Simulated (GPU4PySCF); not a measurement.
C7H18O3Si, SMILES C(C)O[Si](OCC)(C)OCC.

Coordinates come from a r2SCAN-D4/def2-TZVP optimisation. The isomer is the one that the SMILES or the coordinates give; other isomers of the formula were not compared. Other conformers were not sampled.

All values below come from GPU4PySCF with r2SCAN-D4/def2-TZVP.

Frequencies are harmonic and unscaled.

Computed vibrational spectrum:
```tsv
mode	ν (cm⁻¹)	IR (km/mol)	moving atoms (share of kinetic energy)
1	21	0.1	C 67 %, H 29 %
2	27	0.1	C 54 %, H 34 %, O 9 %
3	32	0.1	C 48 %, H 40 %, O 11 %
4	49	0.5	C 51 %, H 47 %
5	50	2.1	H 44 %, C 42 %, O 9 %
6	66	2.0	C 57 %, H 33 %
7	91	1.5	C 37 %, O 34 %, H 29 %
8	115	2.8	C 42 %, O 28 %, H 27 %
9	141	0.1	H 84 %
10	147	0.9	O 43 %, H 35 %, C 22 %
11	215	0.6	O 37 %, H 36 %, C 25 %
12	229	4.7	C 36 %, H 31 %, O 31 %
13	257	2.5	H 75 %, C 16 %
14	270	1.4	H 74 %, C 13 %, O 12 %
15	272	1.1	H 83 %, O 9 %, C 8 %
16	295	8.9	C 43 %, O 31 %, H 26 %
17	309	6.8	C 41 %, O 33 %, H 26 %
18	330	13.4	O 44 %, C 30 %, H 26 %
19	399	21.1	C 35 %, O 24 %, Si 21 %, H 19 %
20	427	8.4	C 27 %, Si 26 %, O 24 %, H 23 %
21	445	12.0	O 31 %, Si 28 %, C 23 %, H 18 %
22	660	4.3	O 41 %, C 36 %, H 20 %
23	741	1.4	H 55 %, C 26 %, O 15 %
24	749	3.9	H 52 %, C 22 %, O 22 %
25	795	89.8	Si 41 %, C 27 %, H 21 %, O 11 %
26	811	2.3	H 92 %
27	812	3.0	H 90 %
28	813	1.6	H 92 %
29	830	81.1	H 42 %, Si 25 %, C 23 %, O 10 %
30	846	78.5	H 40 %, Si 24 %, C 23 %, O 13 %
31	964	33.8	C 39 %, H 35 %, O 22 %
32	981	97.2	C 36 %, H 30 %, O 21 %, Si 13 %
33	989	90.7	C 36 %, H 29 %, O 20 %, Si 15 %
34	1099	380.1	O 47 %, C 41 %
35	1102	562.2	O 48 %, C 40 %
36	1115	35.9	C 52 %, H 37 %, O 11 %
37	1120	15.9	C 52 %, H 43 %
38	1121	36.8	C 52 %, H 43 %
39	1131	116.2	O 44 %, C 39 %, H 15 %
40	1176	2.5	H 62 %, C 35 %
41	1176	11.7	H 62 %, C 35 %
42	1176	0.3	H 61 %, C 35 %
43	1278	58.9	H 77 %, C 22 %
44	1307	0.6	H 91 %
45	1310	0.6	H 91 %
46	1311	0.1	H 91 %
47	1387	1.4	H 81 %, C 18 %
48	1387	1.1	H 81 %, C 18 %
49	1388	1.0	H 81 %, C 18 %
50	1408	16.3	H 74 %, C 25 %
51	1411	25.9	H 75 %, C 24 %
52	1411	26.2	H 75 %, C 24 %
53	1450	2.8	H 96 %
54	1454	3.4	H 96 %
55	1478	6.3	H 97 %
56	1478	6.8	H 97 %
57	1478	6.4	H 97 %
58	1492	3.4	H 96 %
59	1493	1.4	H 96 %
60	1494	2.1	H 96 %
61	1515	2.4	H 92 %
62	1516	1.4	H 92 %
63	1518	0.7	H 92 %
64	2976	49.9	H 95 %
65	2980	52.8	H 94 %
66	2988	41.2	H 95 %
67	3010	35.7	H 90 %, C 10 %
68	3030	19.9	H 91 %, C 9 %
69	3031	30.0	H 91 %, C 9 %
70	3034	25.7	H 97 %
71	3034	28.3	H 97 %
72	3034	14.8	H 97 %
73	3035	3.4	H 97 %
74	3112	26.9	H 91 %, C 9 %
75	3113	27.6	H 91 %, C 9 %
76	3113	25.8	H 91 %, C 9 %
77	3114	16.4	H 91 %, C 9 %
78	3116	30.0	H 91 %, C 9 %
79	3117	27.3	H 91 %, C 9 %
80	3117	34.5	H 91 %, C 9 %
81	3122	9.4	H 91 %, C 9 %
```
